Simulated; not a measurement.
Reactions of `C[SiH](O)[SbH2]`.

Calculated with an electronic-structure code (gas phase, PBE0-D4/def2-TZVP geometries, no zero-point term in ΔE). CCSD(T)/CBS adds triple-zeta CCSD(T) − MP2 to the extrapolated MP2 energy (def2 sets, frozen cores). This one scheme is used for every species. No spin–orbit coupling; open shells (•) take unrestricted orbitals. def2 core potentials past Kr. For I, Sb outer-core shells are correlated without core-valence functions, which leaves a few kJ/mol of doubt a bond. One conformer a species, not always the lowest.

Q: Order these by ΔE at CCSD(T)/CBS, lowest first. (An estimate is asked.)
A. `C[SiH](O)[SbH2]` + `N[SiH](O)F` → `C[Si@H](O)N[Si@@H](O)F` + `[SbH3]`
B. `C[SiH](O)[SbH2]` → `[SbH2]`• + `C[SiH]O`•
C. `C[SiH](O)[SbH2]` + `[AlH3]` → `C[SiH]([AlH2])[SbH2]` + H₂O
D. `C[SiH](O)[SbH2]` + `BC` → `C[BH][SbH2]` + `C[SiH2]O`
E. `C[SiH](O)[SbH2]` + HI → `[SbH2][I]` + `C[SiH2]O`
F. `C[SiH](O)[SbH2]` + `C=C=N` → `C=C=[N][SbH2]` + `C[SiH2]O`
G. `C[SiH](O)[SbH2]` → `C[Si]O` + `[SbH3]`
H. `C[SiH](O)[SbH2]` + `O[SiH3]` → `C[SiH](O)O[SiH3]` + `[SbH3]`

A: H (-25.0 kcal/mol), E (-14.4 kcal/mol), A (-12.4 kcal/mol), D (+3.9 kcal/mol), F (+6.3 kcal/mol), C (+13.5 kcal/mol), G (+51.5 kcal/mol), B (+64.0 kcal/mol).

Largest T1 diagnostic: 0.015, for `C=C=[N][SbH2]`.

Wall-clock times of runs on species here: PBE0-D4/def2-TZVP vibrational analysis (16 runs), 0.8 s to 4 min each. They ran on 2 to 4 threads of various AMD EPYC, Arm Neoverse and Intel Xeon processors (where recorded). Some shared hosts; development build.
